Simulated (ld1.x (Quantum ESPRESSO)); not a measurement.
## How hard is this americium (Am) TM potential?

```
Element                 : Am
Generator               : ld1.x (Quantum ESPRESSO) 7.5
Type                    : norm-conserving Troullier–Martins (Kleinman–Bylander form)
Functional              : PW91
Relativity              : scalar-relativistic
Frozen core             : [Xe] 4f14 5d10
Valence charge          : 17
Reference configuration : 5f7 6s2 6p6 6d0 7s1 7p1
Partial waves           : 6s (bound): rc 1.55 bohr; 6d (bound, empty): rc 4.20 bohr; 5f (bound): rc 1.00 bohr; 6p (bound): rc 1.70 bohr
Local potential         : the p channel
Core correction         : none
```

Occupied shells without a wave of their own: 7p, 7s. They enter only through the test configuration that unscreens the potential.

The pseudo-atom Hamiltonian at the reference potential is diagonalised in spherical Bessel functions j_l(qr) that vanish at 20 bohr, with q² up to the cutoff. All-electron valence levels (Ry): 6s -3.8606, 7s -0.3603, 6d -0.1754, 5f -0.3059, 6p -1.8037, 7p -0.1236.

Q: How do the lowest levels (Ry) of each channel move with the cutoff, and are there ghosts?

A:

| cutoff (Ry) | s #1 | s #2 | s #3 | d #1 | d #2 | f #1 | f #2 | p #1 | p #2 | p #3 | Σ f·Δε (mRy) |
| --- | --- | --- | --- | --- | --- | --- | --- | --- | --- | --- | --- |
| 8 | -3.2355 | -0.2965 | -0.0272 | -0.1729 | 0.0174 | 0.0620 | 0.1774 | -1.6835 | -0.1165 | 0.0189 | 4623.7 |
| 21 | -3.8051 | -0.3587 | -0.0371 | -0.1755 | 0.0171 | 0.0620 | 0.1766 | -1.7758 | -0.1220 | 0.0169 | 2862.8 |
| 45 | -3.8439 | -0.3636 | -0.0378 | -0.1755 | 0.0171 | 0.0619 | 0.1750 | -1.8012 | -0.1240 | 0.0162 | 2624.7 |
| 90 | -3.8598 | -0.3655 | -0.0381 | -0.1755 | 0.0171 | -0.1188 | 0.0629 | -1.8038 | -0.1242 | 0.0161 | 1310.7 |
| 160 | -3.8607 | -0.3656 | -0.0381 | -0.1755 | 0.0171 | -0.3015 | 0.0625 | -1.8038 | -0.1242 | 0.0161 | 29.4 |
| 300 | -3.8608 | -0.3656 | -0.0381 | -0.1755 | 0.0171 | -0.3057 | 0.0625 | -1.8038 | -0.1242 | 0.0161 | 0.2 |
| 400 | -3.8608 | -0.3656 | -0.0381 | -0.1755 | 0.0171 | -0.3057 | 0.0625 | -1.8038 | -0.1242 | 0.0161 | 0.0 |

Result: no extra level below or beside the all-electron valence levels (s, d, f, p tested); 10 mRy is reached at 200 Ry and 1 mRy at 230 Ry.

2 of 7 tests not solved or not reliable.

Timing: the run behind this took 20 s on one thread (processor not recorded).
